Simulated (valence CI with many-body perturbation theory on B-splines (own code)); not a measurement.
# E1 line list for Cn⁹⁷⁺

Level of theory: valence CI with perturbative core correlation (CI+MBPT): five valence electrons over a frozen Dirac-Fock core [Ne], a basis of 9 s, 9 p, 8 d, 6 f, 3 g, 1 h functions for each j, with the one-electron correlation potential Σ1, the two-electron term Σ2, the three-electron term Σ3, Breit, model QED; selected CI, second order for the rest (own B-spline code, finite nucleus).

The last digits are not significant, and no measured levels were compared; by estimate large intervals hold to a few tenths of a per cent, small ones and those within an open d or f shell to about a per cent. Among the levels kept, up to 620 cm⁻¹ of a level comes from second order outside the variational space, and about a tenth of that is noise between levels of different J, which matters for small intervals. The start configuration was taken from a lighter ion of the sequence.

Lines 1 to 50 of 224 in falling wavelength, among levels below 36241 × 10³ cm⁻¹, chosen from the strongest by gf and those to the six lowest levels. Wavelengths and rates use the calculated energies. Electric multipoles are in the length gauge, E1 and E2 with the static RPA response of the core. Weak lines are less certain than strong ones. Lines between different terms over intervals too small for the method are left out, as are lines whose strength nearly cancels. The highest levels of a list are the least certain.

Levels are named by their leading jj configuration (3d3/2^4 stands for four electrons in 3d with j = 3/2), which in mixed levels can hold well under half, so a name can repeat and another be missing. Letters in brackets count levels of one name in rising energy.

| λ vac (nm) | Upper | Lower | A (s⁻¹) | S (a.u.) with core polarisation | S without |
| --- | --- | --- | --- | --- | --- |
| 5.397 | (3s 3p1/2^2 3p3/2 3d3/2) J=5/2 [a] | (3s^2 3p1/2 3p3/2 3d3/2) J=3/2 [c] | 3.71e+09 | 1.73e-03 | 1.75e-03 |
| 4.935 | (3s 3p1/2^2 3d3/2^2) J=5/2 | (3s^2 3p1/2 3d3/2^2) J=3/2 | 1.38e+10 | 4.92e-03 | 4.98e-03 |
| 4.526 | (3s 3p1/2^2 3p3/2 3d3/2) J=3/2 [b] | (3s^2 3p1/2 3p3/2 3d3/2) J=3/2 [c] | 8.13e+09 | 1.49e-03 | 1.51e-03 |
| 4.371 | (3s 3p1/2^2 3p3/2 3d3/2) J=7/2 | (3s^2 3p1/2 3p3/2 3d3/2) J=5/2 [b] | 2.30e+10 | 7.58e-03 | 7.67e-03 |
| 4.104 | (3s 3p1/2^2 3d3/2^2) J=1/2 | (3s^2 3p1/2 3d3/2^2) J=1/2 | 5.19e+10 | 3.54e-03 | 3.59e-03 |
| 4.077 | (3s 3p1/2^2 3p3/2 3d3/2) J=1/2 [b] | (3s^2 3p1/2 3p3/2 3d3/2) J=1/2 [b] | 2.10e+10 | 1.41e-03 | 1.42e-03 |
| 3.881 | (3s 3p1/2^2 3p3/2 3d5/2) J=9/2 | (3s^2 3p1/2 3p3/2 3d5/2) J=9/2 | 3.19e+10 | 9.21e-03 | 9.32e-03 |
| 3.866 | (3s 3p1/2^2 3p3/2 3d5/2) J=7/2 [a] | (3s^2 3p1/2 3p3/2 3d5/2) J=7/2 [b] | 2.12e+10 | 4.83e-03 | 4.88e-03 |
| 3.838 | (3s 3p1/2^2 3p3/2 3d3/2) J=5/2 [b] | (3s^2 3p1/2 3p3/2 3d3/2) J=3/2 [c] | 1.00e+10 | 1.68e-03 | 1.69e-03 |
| 3.832 | (3s 3p1/2^2 3p3/2^2) J=5/2 | (3s^2 3p1/2 3p3/2^2) J=5/2 | 2.68e+10 | 4.47e-03 | 4.53e-03 |
| 3.775 | (3s 3p1/2^2 3p3/2 3d5/2) J=7/2 [a] | (3s^2 3p1/2 3p3/2 3d5/2) J=5/2 [b] | 3.39e+10 | 7.19e-03 | 7.28e-03 |
| 3.763 | (3s^2 3p1/2 3p3/2 3d3/2) J=3/2 [a] | (3s^2 3p1/2 3p3/2^2) J=1/2 | 5.24e+08 | 5.52e-05 | 5.57e-05 |
| 3.724 | (3s 3p1/2^2 3d3/2^2) J=5/2 | (3s 3p1/2^2 3p3/2 3d3/2) J=5/2 [b] | 3.14e+10 | 4.80e-03 | 4.85e-03 |
| 3.717 | (3s 3p1/2^2 3p3/2 3d3/2) J=3/2 [a] | (3s^2 3p1/2 3p3/2 3d3/2) J=3/2 [b] | 1.16e+10 | 1.18e-03 | 1.20e-03 |
| 3.698 | (3s 3p1/2^2 3p3/2 3d3/2) J=3/2 [a] | (3s^2 3p1/2 3p3/2 3d3/2) J=1/2 [a] | 1.50e+10 | 1.49e-03 | 1.51e-03 |
| 3.670 | (3s 3p1/2^2 3p3/2 3d5/2) J=9/2 | (3s^2 3p1/2 3p3/2 3d5/2) J=7/2 [a] | 6.74e+10 | 1.65e-02 | 1.66e-02 |
| 3.652 | (3s 3p1/2^2 3p3/2^2) J=5/2 | (3s^2 3p1/2 3p3/2^2) J=3/2 | 5.05e+10 | 7.27e-03 | 7.36e-03 |
| 3.648 | (3s 3p1/2^2 3p3/2 3d3/2) J=1/2 [a] | (3s^2 3p1/2 3p3/2 3d3/2) J=3/2 [b] | 4.01e+10 | 1.92e-03 | 1.94e-03 |
| 3.644 | (3s 3p1/2^2 3p3/2 3d5/2) J=5/2 | (3s^2 3p1/2 3p3/2 3d5/2) J=5/2 [a] | 4.62e+10 | 6.61e-03 | 6.69e-03 |
| 3.640 | (3s 3p1/2^2 3p3/2 3d5/2) J=7/2 [b] | (3s^2 3p1/2 3p3/2 3d5/2) J=7/2 [b] | 7.06e+09 | 1.34e-03 | 1.36e-03 |
| 3.615 | (3s 3p1/2^2 3p3/2^2) J=1/2 | (3s^2 3p1/2 3p3/2^2) J=1/2 | 4.66e+10 | 2.17e-03 | 2.20e-03 |
| 3.609 | (3s 3p1/2^2 3p3/2 3d3/2) J=5/2 [a] | (3s^2 3p1/2 3p3/2 3d3/2) J=5/2 [a] | 4.61e+10 | 6.41e-03 | 6.49e-03 |
| 3.591 | (3s 3p1/2^2 3p3/2 3d3/2) J=7/2 | (3s^2 3p1/2 3p3/2 3d3/2) J=7/2 | 4.78e+10 | 8.75e-03 | 8.85e-03 |
| 3.584 | (3s 3p1/2^2 3p3/2 3d3/2) J=3/2 [a] | (3s^2 3p1/2 3p3/2 3d3/2) J=5/2 [a] | 3.73e+10 | 3.39e-03 | 3.43e-03 |
| 3.581 | (3s 3p1/2^2 3p3/2 3d5/2) J=5/2 | (3s^2 3p1/2 3p3/2 3d5/2) J=3/2 [a] | 6.47e+10 | 8.80e-03 | 8.90e-03 |
| 3.560 | (3s 3p1/2^2 3p3/2 3d5/2) J=7/2 [b] | (3s^2 3p1/2 3p3/2 3d5/2) J=5/2 [b] | 2.14e+10 | 3.81e-03 | 3.85e-03 |
| 3.548 | (3s 3p1/2^2 3p3/2 3d5/2) J=3/2 [b] | (3s^2 3p1/2 3p3/2 3d5/2) J=1/2 | 5.50e+10 | 4.85e-03 | 4.90e-03 |
| 3.542 | (3s 3p1/2^2 3p3/2 3d5/2) J=1/2 | (3s^2 3p1/2 3p3/2 3d5/2) J=3/2 [b] | 6.95e+10 | 3.05e-03 | 3.08e-03 |
| 3.531 | (3s 3p1/2^2 3p3/2 3d3/2) J=1/2 [a] | (3s 3p1/2^2 3p3/2^2) J=1/2 | 5.79e+10 | 2.52e-03 | 2.54e-03 |
| 3.519 | (3s 3p1/2^2 3p3/2 3d5/2) J=3/2 [b] | (3s^2 3p1/2 3p3/2 3d5/2) J=3/2 [b] | 7.21e+10 | 6.20e-03 | 6.27e-03 |
| 3.517 | (3s^2 3p1/2 3p3/2 3d3/2) J=1/2 [a] | (3s^2 3p1/2 3p3/2^2) J=1/2 | 6.57e+10 | 2.82e-03 | 2.85e-03 |
| 3.500 | (3s^2 3p1/2 3p3/2 3d3/2) J=3/2 [b] | (3s^2 3p1/2 3p3/2^2) J=1/2 | 8.98e+09 | 7.60e-04 | 7.66e-04 |
| 3.484 | (3s 3p1/2^2 3p3/2 3d3/2) J=5/2 [a] | (3s^2 3p1/2 3p3/2 3d3/2) J=3/2 [a] | 4.26e+10 | 5.33e-03 | 5.39e-03 |
| 3.478 | (3s^2 3p1/2 3d3/2 3d5/2) J=5/2 [a] | (3s^2 3p1/2 3p3/2 3d5/2) J=7/2 [b] | 2.04e+10 | 2.55e-03 | 2.58e-03 |
| 3.468 | (3s 3p1/2^2 3p3/2 3d3/2) J=5/2 [b] | (3s^2 3p1/2 3p3/2 3d3/2) J=5/2 [b] | 4.00e+10 | 4.94e-03 | 4.99e-03 |
| 3.468 | (3s^2 3p1/2 3p3/2 3d3/2) J=3/2 [a] | (3s^2 3p1/2 3p3/2^2) J=5/2 | 4.13e+10 | 3.40e-03 | 3.44e-03 |
| 3.460 | (3s 3p1/2^2 3p3/2 3d3/2) J=3/2 [a] | (3s^2 3p1/2 3p3/2 3d3/2) J=3/2 [a] | 3.28e+10 | 2.68e-03 | 2.71e-03 |
| 3.454 | (3s^2 3p1/2 3d3/2 3d5/2) J=7/2 [a] | (3s^2 3p1/2 3p3/2 3d5/2) J=7/2 [b] | 2.04e+10 | 3.32e-03 | 3.35e-03 |
| 3.436 | (3s 3p1/2^2 3p3/2 3d5/2) J=3/2 [a] | (3s^2 3p1/2 3p3/2 3d5/2) J=5/2 [a] | 8.59e+10 | 6.88e-03 | 6.96e-03 |
| 3.426 | (3s 3p1/2^2 3d3/2^2) J=3/2 | (3s^2 3p1/2 3d3/2^2) J=5/2 | 1.21e+11 | 9.58e-03 | 9.69e-03 |
| 3.416 | (3s 3p1/2^2 3p3/2 3d3/2) J=7/2 | (3s^2 3p1/2 3p3/2 3d3/2) J=5/2 [a] | 1.48e+10 | 2.33e-03 | 2.35e-03 |
| 3.410 | (3s 3p1/2^2 3p3/2 3d5/2) J=7/2 [a] | (3s^2 3p1/2 3p3/2 3d5/2) J=9/2 | 2.19e+10 | 3.42e-03 | 3.46e-03 |
| 3.404 | (3s^2 3p1/2 3d3/2 3d5/2) J=5/2 [a] | (3s^2 3p1/2 3p3/2 3d5/2) J=5/2 [b] | 3.14e+10 | 3.67e-03 | 3.71e-03 |
| 3.381 | (3s^2 3p1/2 3d3/2 3d5/2) J=7/2 [a] | (3s^2 3p1/2 3p3/2 3d5/2) J=5/2 [b] | 1.31e+10 | 2.00e-03 | 2.02e-03 |
| 3.380 | (3s 3p1/2^2 3p3/2 3d5/2) J=3/2 [a] | (3s^2 3p1/2 3p3/2 3d5/2) J=3/2 [a] | 2.39e+10 | 1.82e-03 | 1.84e-03 |
| 3.379 | (3s^2 3p1/2 3d3/2 3d5/2) J=1/2 | (3s^2 3p1/2 3p3/2 3d5/2) J=3/2 [b] | 3.55e+10 | 1.35e-03 | 1.36e-03 |
| 3.352 | (3s^2 3p1/2 3p3/2 3d3/2) J=5/2 [a] | (3s^2 3p1/2 3p3/2^2) J=5/2 | 2.75e+10 | 3.06e-03 | 3.09e-03 |
| 3.334 | (3s^2 3p1/2 3d3/2^2) J=5/2 | (3s^2 3p1/2 3p3/2 3d3/2) J=7/2 | 9.41e+10 | 1.03e-02 | 1.04e-02 |
| 3.330 | (3s^2 3p1/2 3d3/2 3d5/2) J=5/2 [b] | (3s^2 3p1/2 3p3/2 3d5/2) J=7/2 [b] | 9.47e+10 | 1.03e-02 | 1.05e-02 |
| 3.319 | (3s^2 3p1/2 3p3/2 3d3/2) J=3/2 [a] | (3s^2 3p1/2 3p3/2^2) J=3/2 | 4.59e+10 | 3.32e-03 | 3.35e-03 |

The calculation behind this took 5.3 min of wall time on one thread of Arm Neoverse N1. The host was shared with other jobs, which can slow a run.
